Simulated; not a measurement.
## Interaction energy ladder

The pair of H$_{2}$ (SMILES [H][H], atoms 1–2) and CHF$_{3}$ (SMILES FC(F)F, atoms 3–7), both closed shells, in one local arrangement (a lower one may exist), relaxed at PBE0-D4/def2-TZVP:

```json
{"atom": "H1", "x (Å)": "0.3262", "y (Å)": "-0.0468", "z (Å)": "-3.1414"}
{"atom": "H2", "x (Å)": "0.2287", "y (Å)": "-0.0336", "z (Å)": "-2.4015"}
{"atom": "F3", "x (Å)": "1.0007", "y (Å)": "-0.3498", "z (Å)": "0.5164"}
{"atom": "C4", "x (Å)": "-0.1246", "y (Å)": "-0.0253", "z (Å)": "1.1502"}
{"atom": "F5", "x (Å)": "0.0435", "y (Å)": "1.1606", "z (Å)": "1.7305"}
{"atom": "F6", "x (Å)": "-1.1005", "y (Å)": "0.0787", "z (Å)": "0.2498"}
{"atom": "H7", "x (Å)": "-0.3740", "y (Å)": "-0.7837", "z (Å)": "1.8961"}
```

Computed with an electronic-structure code (basis: def2-TZVPPD, with def2-QZVPPD for the basis limit); correlated methods freeze the cores. B3LYP uses VWN-RPA correlation. Extrapolation: Hartree–Fock as exp(−7.88 √X), correlation as X^−2.97. Interaction energies count from these two fragments, frozen as in the pair, with the counterpoise correction; negative means bound.

Question: What is the interaction energy by CCSD(T) at an estimated basis limit (MP2 extrapolated from triple and quadruple zeta, plus CCSD(T) − MP2 in triple zeta)? (Judge from chemistry; the value comes from the calculation.)

Answer: By the calculation: -0.27 kcal/mol. Hartree–Fock alone gives 0.13 kcal/mol at the basis limit, so without correlation the pair would not bind at this distance. It counts from the two fragments frozen as in the pair.

The same quantity by other methods in triple zeta, and each one's difference from that estimate:
```csv
method,E_int (kcal/mol),difference
PBE-D4,-0.41,-0.14
revPBE-D4,-0.31,-0.04
BLYP-D4,-0.09,0.18
r2SCAN-D4,-0.18,0.08
B97M-V,-0.26,0.01
PBE0-D4,-0.33,-0.06
B3LYP-D4,-0.17,0.10
HSE06-D4,-0.33,-0.06
wB97X-V,-0.30,-0.03
wB97M-V,-0.24,0.03
B2PLYP,-0.03,0.24
HF,0.13,0.39
MP2,-0.20,0.07
CCSD,-0.19,0.08
CCSD(T),-0.24,0.03
```
Differences are method less estimate.

Question: Which atoms make the shortest contact between the fragments?

Answer: H2 and F6, 2.97 Å apart.

Basis-set superposition shift (counterpoise-corrected less uncorrected): CCSD(T) 0.11; MP2 0.10; HF 0.01; PBE0-D4 0.02; wB97M-V 0.03 kcal/mol.

The T1 diagnostic stays at or below 0.013.

For scale, one of the runs: CCSD(T)/def2-TZVPPD, 208 basis functions, launched by `dft run in.yaml --threads 4 --pin off --events-out ev --progress --plain --max-ram 9574MiB`. Hardware: 4 CPU threads of an Arm Neoverse V1, shared host. Wall time 65 s; peak host memory 3.1 GiB.
